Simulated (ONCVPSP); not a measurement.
## Ac: variants of one ONCV potential

Base potential:

ONCVPSP 4.0.1 input, shortened (lines: element, Z, core and valence counts, functional; n l f; lmax; l rc ep ncon nbas qcut; lloc lpopt rc5 dvloc0; l nproj debl; icmod fcfact rcfact), PBE, scalar-relativistic:

```
  Ac 89.00   12    5        4      upf
    1    0    2.00
    2    0    2.00
    2    1    6.00
    3    0    2.00
    3    1    6.00
    3    2   10.00
    4    0    2.00
    4    1    6.00
    4    2   10.00
    4    3   14.00
    5    0    2.00
    5    1    6.00
    5    2   10.00
    6    0    2.00
    6    1    6.00
    6    2    1.00
    7    0    2.00
    3
    0    2.65    0.00    3    8    5.00
    1    2.85    0.00    4    7    3.90
    2    1.40    0.00    4    9   12.50
    3    2.30    0.39    5    9    5.40
    4    5    0.95    0.00
    0    2    3.70
    1    2    2.10
    2    2    1.10
    3    2    1.20
    3    2.50    1.60
```

In the f channel the program set the typed energies aside and used 0.001, 1.201 Ha.

Cutoffs, loose and tight: the cutoffs (Ha) at which the residual kinetic energy of the hardest occupied pseudo-wave falls to 1 and 0.1 mHa per electron. They do not see the model core or the augmentation charge, which bear on the density cutoff. Test errors are all-electron minus pseudo excitation energies from the reference, over the configurations 5d10 6s2 6p6 6d1 7s1; 5d10 6s2 6p6 6d1 7s0; 5d10 6s2 6p6 6d0 7s0; 5d10 6s2 6p6 6d1 7s1 7p1. A dash means not determined; rows that change the core or the reference have their own tests. The largest error is taken over the tests solved by every variant that gives reliable tests at all: 5d10 6s2 6p6 6d1 7s0; 5d10 6s2 6p6 6d1 7s1; 5d10 6s2 6p6 6d1 7s1 7p1.

A true bound ghost makes a file unfit for plane-wave use even where its test errors are small: the radial tests pick states by their node count and pass the ghost by.

| change | outcome | cutoff, loose | cutoff, tight | bound ghosts | GHOST(+) flags above zero | largest test error (meV) |
| --- | --- | --- | --- | --- | --- | --- |
| base | generated, projector energies reset by the program | 40 Ha | 47 Ha | s, p, f | s | -6.7 |
| s: qcut 3; p: qcut 2.4; d: qcut 7.6; f: qcut 3.3 | failed: ERROR pspot: first pseudo wave function has node, program will stop | – | – | – | – | – |
| p: rc 3.12 | generated, projector energies reset by the program | 40 Ha | 47 Ha | s, p, f | s | -5.6 |
| core [Xe] 4f14 5d10, valence charge 11; reference 6s2 6p6 6d1; waves now 6s: rc 2.30 bohr, ncon 4, nbas 8, qcut 6.7 1/bohr, 3 projectors, debl 1.6 Ha; 6p: rc 2.00 bohr, ncon 4, nbas 8, qcut 4.7 1/bohr, 3 projectors, debl 2 Ha; 6d: rc 4.00 bohr, ncon 4, nbas 8, qcut 4.5 1/bohr, 2 projectors, debl 0.5 Ha; f scattering state at 0.15 Ha: rc 4.15 bohr, ncon 3, nbas 7, qcut 2.5 1/bohr, 3 projectors, debl 2.5 Ha; local potential polynomial inside 1.30 bohr (lpopt 5, dvloc0 -1 Ha) | failed: ERROR pspot: first pseudo wave function has node, program will stop | – | – | – | – | – |
| core correction Teter function, fcfact 2.5, rcfact 1.54 | generated, projector energies reset by the program | 40 Ha | 47 Ha | s, p, f | s | -6.6 |
| f: nproj 3 | generated, projector energies reset by the program | 40 Ha | 47 Ha | s, p | s | -6.7 |

**Question.** What comes out with this change to the base: local potential polynomial inside 1.30 bohr (lpopt 3, dvloc0 3 Ha)?

**Answer.** outcome: generated, projector energies reset by the program; cutoff, loose: 40 Ha; cutoff, tight: 47 Ha; bound ghosts: s; GHOST(+) flags above zero: p; largest test error (meV): -6.2.

Timing: 7 timed runs behind this (2 unconverged or failed) lasted 0.35 to 7.4 s of wall time each (median 6.9 s), on one thread (processor not recorded).
